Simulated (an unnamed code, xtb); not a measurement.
One start relaxed at several levels (xtb for GFN2-xTB, else the unnamed code in def2-TZVPD with def2 ECPs; correlated levels with the program's default frozen cores; the unnamed code runs restricted): [PbH3]−, start shape: pyramidal, angles summing to 284°.

```xyz
4

Pb     0.2157     0.4572     0.4813
H     -0.1505     0.9433    -1.1662
H     -1.2575    -0.4781     0.6803
H      1.1923    -0.9225     0.0046
```
Charge -1, spin multiplicity 1.

Bonds are judged by distance (1.2 times the sum of covalent radii, 1.32 for bridging hydrogen, 1.5 where pieces are held stiffly; atoms across a flat four-ring of two O, N, S or halogen bridges, and doubly bridged s-block atoms, are not joined).

```json
[
 {"level": "GFN2-xTB", "first stationary point": "minimum", "lowering from it (kcal/mol)": "0.0", "final structure": "same bonds, pyramidal, angles summing to 288°", "point group": "C3v", "Pb–H bonds (Å)": "1.905", "lowest mode (cm⁻¹)": "666", "rough cost (core-s, shared machine)": "-"},
 {"level": "HF", "first stationary point": "minimum", "lowering from it (kcal/mol)": "0.0", "final structure": "same bonds, pyramidal, angles summing to 279°", "point group": "C3v", "Pb–H bonds (Å)": "1.876", "lowest mode (cm⁻¹)": "747", "rough cost (core-s, shared machine)": "9"},
 {"level": "r2SCAN0", "first stationary point": "minimum", "lowering from it (kcal/mol)": "0.0", "final structure": "same bonds, pyramidal, angles summing to 275°", "point group": "C3v", "Pb–H bonds (Å)": "1.865", "lowest mode (cm⁻¹)": "700", "rough cost (core-s, shared machine)": "20"},
 {"level": "MP2", "first stationary point": "minimum", "lowering from it (kcal/mol)": "0.0", "final structure": "same bonds, pyramidal, angles summing to 273°", "point group": "C3v", "Pb–H bonds (Å)": "1.855", "lowest mode (cm⁻¹)": "701", "rough cost (core-s, shared machine)": "30"},
 {"level": "CCSD(T)", "first stationary point": "minimum", "lowering from it (kcal/mol)": "0.0", "final structure": "___", "point group": "C3v", "Pb–H bonds (Å)": "___", "lowest mode (cm⁻¹)": "___", "rough cost (core-s, shared machine)": "200"}
]
```

### Question
Estimate the withheld CCSD(T) entries.

### Answer

- CCSD(T), final structure: same bonds, pyramidal, angles summing to 274°
- CCSD(T), Pb–H bonds (Å): 1.878
- CCSD(T), lowest mode (cm⁻¹): 682

Spin–orbit coupling is left out, which matters for heavy atoms.
CCSD(T): Frozen orbitals beyond the core potentials: 4.
